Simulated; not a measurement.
Steps of a relaxation of `O[SiH2]/C=C\[SiH2]O` with RKS PBE0-D4/def2-TZVP.

```sh
$ dft run in.yaml --threads 2 --pin off --events-out ev --progress --plain --max-ram 32768MiB --backend cuda --devices 0, --max-vram 18GiB
```

```yaml
crystal:
  periodic: [false, false, false]
  atoms:
    - {symbol: O, position_ang: [0.187070, -1.940250, -0.364470]}
    - {symbol: Si, position_ang: [0.750140, -0.841210, -1.444200]}
    - {symbol: C, position_ang: [0.878120, 0.908590, -0.761360]}
    - {symbol: C, position_ang: [0.253580, 1.448330, 0.287040]}
    - {symbol: Si, position_ang: [-0.991780, 0.657740, 1.468670]}
    - {symbol: O, position_ang: [-1.912700, -0.496910, 0.806480]}
    - {symbol: H, position_ang: [0.677410, -2.143270, 0.427930]}
    - {symbol: H, position_ang: [2.091590, -1.247690, -1.879330]}
    - {symbol: H, position_ang: [-0.258280, -0.971740, -2.490690]}
    - {symbol: H, position_ang: [1.549020, 1.548870, -1.329930]}
    - {symbol: H, position_ang: [0.476960, 2.487470, 0.515260]}
    - {symbol: H, position_ang: [-1.975010, 1.652730, 1.879420]}
    - {symbol: H, position_ang: [-0.227610, 0.119300, 2.607720]}
    - {symbol: H, position_ang: [-1.498530, -1.181950, 0.277440]}
basis:
  gaussian: {orbitals: def2-TZVP}
hamiltonian: {xc: pbe0, dispersion: d4}
relax: {f_tol: 0.005, max_steps: 150}
```

Positions (Å) and forces (eV/Å) along the path, 10 of 17 steps:

```xyz
14
step=1 energy=-22045.1743 eV
O     0.187   -1.940   -0.364   -0.406   -0.359    0.397
Si    0.750   -0.841   -1.444    0.081    0.648    0.344
C     0.878    0.909   -0.761   -0.103   -0.496   -0.347
C     0.254    1.448    0.287   -0.344   -0.224    0.376
Si   -0.992    0.658    1.469    0.394    0.083   -0.504
O    -1.913   -0.497    0.806   -0.550   -0.306   -0.302
H     0.677   -2.143    0.428    0.217   -0.043    0.168
H     2.092   -1.248   -1.879    0.324   -0.022   -0.252
H    -0.258   -0.972   -2.491   -0.138    0.132   -0.504
H     1.549    1.549   -1.330    0.164    0.105   -0.073
H     0.477    2.487    0.515    0.071    0.211    0.027
H    -1.975    1.653    1.879   -0.101    0.480    0.297
H    -0.228    0.119    2.608    0.180    0.006    0.357
H    -1.499   -1.182    0.277    0.212   -0.215    0.015
14
step=4 energy=-22045.2478 eV rejected
O     0.206   -1.920   -0.262    0.624   -0.057    0.205
Si    0.702   -0.829   -1.425   -0.247   -0.078   -0.152
C     0.863    0.892   -0.766    0.076   -0.007    0.230
C     0.259    1.413    0.311    0.109   -0.051   -0.096
Si   -1.025    0.653    1.428   -0.404    0.260    0.047
O    -1.975   -0.461    0.690    0.220   -0.081    0.075
H     0.944   -2.202    0.299   -0.465   -0.003   -0.103
H     2.025   -1.236   -1.964    0.067   -0.040    0.024
H    -0.314   -0.925   -2.496   -0.033    0.019   -0.050
H     1.591    1.494   -1.308   -0.023    0.215   -0.042
H     0.482    2.447    0.583    0.164    0.031   -0.058
H    -1.923    1.769    1.803   -0.047    0.055    0.078
H    -0.392    0.129    2.672    0.101   -0.038   -0.056
H    -1.441   -1.225    0.435   -0.142   -0.225   -0.102
14
step=5 energy=-22045.2886 eV
O     0.203   -1.933   -0.298    0.101   -0.036    0.074
Si    0.713   -0.832   -1.440   -0.023   -0.008   -0.048
C     0.867    0.890   -0.761    0.059    0.065    0.010
C     0.253    1.420    0.304   -0.009    0.017   -0.039
Si   -1.039    0.669    1.432   -0.018    0.025    0.034
O    -1.961   -0.488    0.728    0.043   -0.072   -0.009
H     0.858   -2.209    0.349   -0.084    0.013   -0.071
H     2.053   -1.232   -1.953   -0.017   -0.008    0.012
H    -0.285   -0.915   -2.533    0.010   -0.005    0.025
H     1.582    1.518   -1.303   -0.050   -0.013    0.040
H     0.505    2.453    0.561    0.038   -0.011   -0.011
H    -1.954    1.764    1.841    0.005   -0.029   -0.013
H    -0.333    0.156    2.646   -0.011    0.005   -0.017
H    -1.461   -1.261    0.428   -0.043    0.055    0.013
14
step=6 energy=-22045.2906 eV
O     0.213   -1.940   -0.303    0.005   -0.002    0.028
Si    0.702   -0.829   -1.442    0.024   -0.001   -0.026
C     0.878    0.890   -0.754   -0.026    0.005    0.028
C     0.262    1.421    0.310   -0.011    0.007   -0.011
Si   -1.047    0.676    1.427   -0.014   -0.010    0.014
O    -1.944   -0.507    0.733    0.019    0.035    0.002
H     0.870   -2.219    0.338   -0.008   -0.004   -0.021
H     2.030   -1.235   -1.980   -0.005    0.007   -0.006
H    -0.317   -0.900   -2.515   -0.008   -0.008    0.006
H     1.597    1.517   -1.287    0.012   -0.007    0.009
H     0.533    2.448    0.574   -0.007   -0.019    0.001
H    -1.987    1.761    1.800    0.012    0.000   -0.009
H    -0.357    0.191    2.660    0.001    0.015   -0.002
H    -1.433   -1.273    0.438    0.004   -0.018   -0.012
14
step=8 energy=-22045.2926 eV
O     0.265   -1.975   -0.313    0.060    0.019   -0.004
Si    0.662   -0.821   -1.453    0.027   -0.026    0.036
C     0.909    0.874   -0.713   -0.087   -0.096    0.002
C     0.283    1.414    0.341    0.010    0.055    0.051
Si   -1.086    0.709    1.413   -0.063   -0.082   -0.023
O    -1.884   -0.557    0.732    0.149    0.127    0.087
H     0.969   -2.297    0.255   -0.057    0.057   -0.077
H     1.942   -1.214   -2.114   -0.074    0.031    0.025
H    -0.453   -0.859   -2.434    0.062    0.008    0.052
H     1.673    1.481   -1.201    0.048   -0.009   -0.043
H     0.604    2.421    0.632   -0.065   -0.071    0.015
H    -2.095    1.781    1.642    0.083   -0.081   -0.032
H    -0.466    0.351    2.731   -0.059    0.022   -0.110
H    -1.324   -1.308    0.482   -0.034    0.045    0.021
14
step=10 energy=-22045.2964 eV
O     0.258   -1.979   -0.327    0.003   -0.009    0.015
Si    0.660   -0.819   -1.454   -0.004   -0.017   -0.017
C     0.905    0.869   -0.711    0.017   -0.004   -0.012
C     0.285    1.409    0.345   -0.012    0.011    0.028
Si   -1.083    0.709    1.412   -0.012    0.004    0.005
O    -1.871   -0.562    0.748   -0.001    0.000    0.011
H     0.960   -2.290    0.247    0.010    0.003   -0.013
H     1.940   -1.201   -2.113   -0.006   -0.001    0.004
H    -0.444   -0.849   -2.441   -0.001    0.000    0.007
H     1.674    1.469   -1.204    0.003    0.003   -0.003
H     0.600    2.414    0.642    0.000    0.002    0.001
H    -2.090    1.780    1.619    0.002   -0.002   -0.004
H    -0.475    0.368    2.733   -0.001    0.003    0.000
H    -1.317   -1.317    0.505    0.001    0.006   -0.021
14
step=12 energy=-22045.2976 eV
O     0.295   -2.003   -0.335    0.028   -0.003    0.009
Si    0.632   -0.815   -1.457   -0.009   -0.015   -0.014
C     0.921    0.856   -0.685    0.059    0.003   -0.004
C     0.301    1.402    0.370    0.000    0.001    0.008
Si   -1.103    0.727    1.403   -0.037    0.016    0.015
O    -1.829   -0.591    0.758    0.008    0.008    0.003
H     1.030   -2.324    0.192   -0.034    0.022   -0.026
H     1.873   -1.183   -2.195   -0.023    0.012    0.013
H    -0.529   -0.823   -2.377    0.023   -0.003    0.020
H     1.720    1.436   -1.156   -0.039   -0.006    0.007
H     0.641    2.394    0.685    0.003   -0.012   -0.002
H    -2.142    1.785    1.506    0.029   -0.037    0.002
H    -0.558    0.467    2.771   -0.012    0.004   -0.052
H    -1.251   -1.330    0.520    0.002    0.009    0.022
14
step=15 energy=-22045.2982 eV
O     0.297   -2.001   -0.333    0.004   -0.003    0.001
Si    0.630   -0.814   -1.455   -0.003    0.003   -0.002
C     0.926    0.855   -0.683    0.006   -0.001   -0.002
C     0.304    1.402    0.371    0.001   -0.002    0.004
Si   -1.106    0.727    1.398    0.004    0.002   -0.002
O    -1.828   -0.591    0.753   -0.003   -0.006   -0.005
H     1.034   -2.320    0.191   -0.003    0.003   -0.002
H     1.865   -1.181   -2.200   -0.001    0.001    0.000
H    -0.536   -0.820   -2.368    0.000   -0.001    0.002
H     1.723    1.436   -1.154   -0.001   -0.001    0.002
H     0.646    2.391    0.689   -0.003    0.000   -0.001
H    -2.144    1.783    1.498    0.000   -0.001    0.001
H    -0.562    0.467    2.763   -0.001    0.001   -0.001
H    -1.248   -1.334    0.530   -0.001    0.004    0.004
14
step=16 energy=-22045.2983 eV
O     0.304   -2.004   -0.333    0.002   -0.001   -0.003
Si    0.624   -0.812   -1.455    0.001    0.003    0.002
C     0.930    0.853   -0.678    0.000   -0.005    0.005
C     0.308    1.400    0.374   -0.002    0.002   -0.004
Si   -1.109    0.729    1.394    0.005    0.002   -0.004
O    -1.822   -0.595    0.751   -0.001   -0.004   -0.003
H     1.047   -2.321    0.184   -0.002    0.002    0.001
H     1.851   -1.178   -2.215   -0.001    0.001   -0.001
H    -0.552   -0.815   -2.354    0.001    0.000    0.001
H     1.733    1.430   -1.144    0.000    0.002   -0.003
H     0.653    2.387    0.696    0.000   -0.003    0.002
H    -2.152    1.782    1.479   -0.002    0.002    0.000
H    -0.577    0.481    2.766    0.002   -0.001    0.002
H    -1.238   -1.337    0.535   -0.002    0.002    0.003
14
step=17 energy=-22045.2983 eV
O     0.306   -2.004   -0.332    0.001    0.000   -0.003
Si    0.623   -0.812   -1.455   -0.001    0.002    0.001
C     0.931    0.853   -0.677   -0.002   -0.002    0.002
C     0.308    1.400    0.375    0.002   -0.001    0.000
Si   -1.110    0.730    1.393    0.004    0.002   -0.003
O    -1.822   -0.596    0.750   -0.001   -0.004   -0.002
H     1.049   -2.320    0.184    0.000    0.000    0.003
H     1.848   -1.177   -2.219    0.000    0.000    0.000
H    -0.555   -0.815   -2.351   -0.001    0.000    0.000
H     1.734    1.430   -1.143    0.002    0.001   -0.001
H     0.655    2.386    0.698   -0.002    0.000    0.000
H    -2.153    1.782    1.475   -0.002    0.001    0.001
H    -0.579    0.481    2.765    0.001   -0.001    0.002
H    -1.237   -1.338    0.537   -0.002    0.001    0.001
```

Run time 77 s (2 threads of an AMD EPYC 7R13 on a shared host and a share of an NVIDIA H100 80 GB); peak host memory 0.88 GiB.
